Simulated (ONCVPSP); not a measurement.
# Th (Z = 90): variants of one ONCV potential

Base potential:

```
Element                 : thorium
Generator               : ONCVPSP 4.0.1
Type                    : optimised norm-conserving Vanderbilt (ONCV)
Functional              : PBEsol
Relativity              : fully relativistic
Frozen core             : [Xe] 4f14 5d10
Valence charge          : 12
Reference configuration : 6s2 6p6 6d2 7s1.75 (charge +0.25)
Partial waves           : 6s+7s: rc 2.45 bohr, ncon 4, nbas 7, qcut 5.2 1/bohr, 2 projectors; 6p: rc 1.80 bohr, ncon 4, nbas 9, qcut 4.1 1/bohr, 3 projectors, debl 2.7 Ha; 6d: rc 3.75 bohr, ncon 4, nbas 9, qcut 3.4 1/bohr, 1 projector; f scattering state at 0.15 Ha: rc 3.85 bohr, ncon 3, nbas 8, qcut 3.3 1/bohr, 2 projectors, debl 3.9 Ha
Local potential         : polynomial inside 1.20 bohr (lpopt 3, dvloc0 6 Ha)
Core correction         : none
```

Open shells are filled in proportion to 2j + 1.

In the f channel the program set the typed energies aside and used -0.178, 3.722 Ha (j = l + 1/2; the other j can differ).

All-electron outer shells of the reference configuration (PBEsol, scalar-relativistic, ld1.x):

```csv
shell,level (eV),outermost node (bohr),outermost maximum (bohr)
6s,-47.37,0.81,1.40
6p,-24.76,0.93,1.67
7s,-5.66,1.82,3.49
6d,-4.42,1.13,2.43
```

Cutoffs, loose and tight: the cutoffs (Ha) at which the residual kinetic energy of the hardest occupied pseudo-wave falls to 1 and 0.1 mHa per electron. They do not see the model core or the augmentation charge, which bear on the density cutoff. Test errors are all-electron minus pseudo excitation energies from the reference, over the configurations 6s2 6p6 6d2 7s2; 6s2 6p6 6d2 7s1; 6s2 6p6 6d2 7s0; 6s2 6p6 6d3 7s0. A dash means not determined; rows that change the core or the reference have their own tests.

A true bound ghost makes a file unfit for plane-wave use even where its test errors are small: the radial tests pick states by their node count and pass the ghost by.

| change | outcome | cutoff, loose | cutoff, tight | bound ghosts | GHOST(+) flags above zero | largest test error (meV) |
| --- | --- | --- | --- | --- | --- | --- |
| base | generated, projector energies reset by the program | 54 Ha | 83 Ha | none | s, p3/2, f7/2, p1/2 | -7.8 |
| all radii scaled by about 0.78 (s 1.90, p 1.40, d 2.92, f 3.00 bohr); local potential polynomial inside 0.94 bohr (lpopt 3, dvloc0 6 Ha) | failed: ERROR pspot: first pseudo wave function has node, program will stop | – | – | – | – | – |
| all radii scaled by about 0.88 (s 2.14, p 1.58, d 3.28, f 3.38 bohr); local potential polynomial inside 1.06 bohr (lpopt 3, dvloc0 6 Ha) | generated, projector energies reset by the program | 68 Ha | 106 Ha | s, p3/2, p1/2 | p3/2, d5/2, f7/2, p1/2, d3/2, f5/2 | -7.5 |
| all radii scaled by about 0.96 (s 2.36, p 1.74, d 3.62, f 3.70 bohr); local potential polynomial inside 1.16 bohr (lpopt 3, dvloc0 6 Ha) | generated, projector energies reset by the program | 69 Ha | 90 Ha | s, p3/2 | p3/2, f7/2, p1/2 | -7.6 |
| all radii scaled by about 1.06 (s 2.60, p 1.92, d 3.98, f 4.10 bohr); local potential polynomial inside 1.28 bohr (lpopt 3, dvloc0 6 Ha) | generated, projector energies reset by the program | 41 Ha | 73 Ha | none | s, p3/2 | -7.7 |
| all radii scaled by about 1.13 (s 2.78, p 2.04, d 4.24, f 4.36 bohr); local potential polynomial inside 1.36 bohr (lpopt 3, dvloc0 6 Ha) | generated, projector energies reset by the program | 17 Ha | 61 Ha | none | s, p3/2, p1/2 | -13 |
| all radii scaled by about 1.23 (s 3.02, p 2.22, d 4.62, f 4.74 bohr); local potential polynomial inside 1.48 bohr (lpopt 3, dvloc0 6 Ha) | generated, projector energies reset by the program | 8.8 Ha | 47 Ha | none | p3/2, f5/2 | -22 |
| all radii scaled by about 1.31 (s 3.22, p 2.36, d 4.92, f 5.06 bohr); local potential polynomial inside 1.58 bohr (lpopt 3, dvloc0 6 Ha) | generated, projector energies reset by the program | 7.3 Ha | 29 Ha | none | f7/2, f5/2 | -33 |

Reading the sweep of the scale of all radii (base = 1) (base included, trends over the rows without a ghost): The loose cutoff falls from 54 Ha at 1 to 7.3 Ha at 1.31. A larger radius leaves more room for a smooth pseudo-wave, so fewer plane waves are needed; a smaller one forces it to follow the all-electron wave where it bends sharply. The median size of the test errors (rows with all tests solved) rises from 2.3 meV at 1 to 4.7 meV at 1.31. More of the atom is replaced by a form fitted at one configuration, so other configurations suffer as the radius grows. Bound ghosts are found at 0.88, 0.96. The generation fails at 0.78.

Timing: 8 timed runs behind this (1 unconverged or failed) lasted 0.32 to 13 s of wall time each (median 12 s), on one thread (processor not recorded).
